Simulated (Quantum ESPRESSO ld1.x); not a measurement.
Input (ld1.x (Quantum ESPRESSO 7.5)):

```
 &input
    atom='Gd',
    iswitch=1,
    rel=1,
    lsd=1,
    dft='PW',
    config='[Ne] 3s2 3p3',
    verbosity='high',
    prefix='ld1',
    max_out_wfc=37,
    file_charge='ld1.rho',
 /
```

Command: `OMP_NUM_THREADS=1 ld1.x < ld1.in > ld1.out`

It prints:

```
     Program LD1 v.7.5 starts

     --------------------------- All-electron run ----------------------------

     scalar relativistic calculation

     atomic number is 64.00
     dft =PW   lsd =1 sic =0 latt =0  beta=0.20 tr2=1.0E-14
     Exchange-correlation= PW
                           (   1   4   0   0   0   0   0)
     mesh =2097 r(mesh) = 100.39545 a.u. xmin = -8.00 dx = 0.00800
     1 Ry =  13.60569312 eV, c = 137.03599908

     n l     nl                  e(Ry)          e(Ha)          e(eV)
     1 0     1S 1( 1.00)   -3929.707625056   -1964.853812528 -53466.3960096
     2 0     2S 1( 1.00)    -847.335356070    -423.667678035 -11528.5848270
     2 1     2P 1( 3.00)    -782.893398863    -391.446699431 -10651.8073329
     3 0     3S 1( 1.00)    -336.681770077    -168.340885039  -4580.7888438
     3 1     3P 1( 3.00)    -317.135295952    -158.567647976  -4314.8455152
     1 0     1S 2( 1.00)   -3928.968424368   -1964.484212184 -53456.3386719
     2 0     2S 2( 1.00)    -846.681512194    -423.340756097 -11519.6888278
     2 1     2P 2( 3.00)    -782.104645827    -391.052322913 -10641.0758012
     3 0     3S 2( 1.00)    -334.623722321    -167.311861160  -4552.7876776
     3 1     3P 2( 0.00)    -315.064293823    -157.532146911  -4286.6680958

     final scf error:  7.3E-15 reached in  14 iterations

     Etot =  -17783.335566 Ry,   -8891.667783 Ha, -241954.606420 eV
     Total magnetization:    3.00 Bohr mag.

     Ekin =   19388.673470 Ry,    9694.336735 Ha,  263796.341289 eV
     Encl =  -38915.267648 Ry,  -19457.633824 Ha, -529469.189413 eV
     Eh   =    1996.310362 Ry,     998.155181 Ha,   27161.186162 eV
     Exc  =    -253.051750 Ry,    -126.525875 Ha,   -3442.944459 eV

     normalization and overlap integrals

     s(1S/1S) =  1.000000  <r> =   0.0219  <r2> =    0.0007  r(max) =   0.0140
     s(1S/2S) = -0.023166
     s(1S/3S) = -0.011036
     s(2S/2S) =  1.000000  <r> =   0.0922  <r2> =    0.0100  r(max) =   0.0786
     s(2S/3S) = -0.006991
     s(2P/2P) =  1.000000  <r> =   0.0812  <r2> =    0.0080  r(max) =   0.0634
     s(2P/3P) = -0.005670
     s(3S/3S) =  1.000000  <r> =   0.2231  <r2> =    0.0567  r(max) =   0.2121
     s(3P/3P) =  1.000000  <r> =   0.2173  <r2> =    0.0545  r(max) =   0.2054
     s(1S/1S) =  1.000000  <r> =   0.0219  <r2> =    0.0007  r(max) =   0.0140
     s(1S/2S) = -0.023174
     s(1S/3S) = -0.011016
     s(2S/2S) =  1.000000  <r> =   0.0922  <r2> =    0.0100  r(max) =   0.0786
     s(2S/3S) = -0.006982
     s(2P/2P) =  1.000000  <r> =   0.0812  <r2> =    0.0080  r(max) =   0.0634
     s(2P/3P) = -0.005664
     s(3S/3S) =  1.000000  <r> =   0.2234  <r2> =    0.0568  r(max) =   0.2121
     s(3P/3P) =  1.000000  <r> =   0.2176  <r2> =    0.0547  r(max) =   0.2054

     ------------------------ End of All-electron run ------------------------
```

Run on one thread of a shared host, so times are rough (Intel(R) Xeon(R) Processor @ 2.60GHz): 0.38 s of CPU time, 1.2 s wall, 14 iterations on 2097 mesh points.
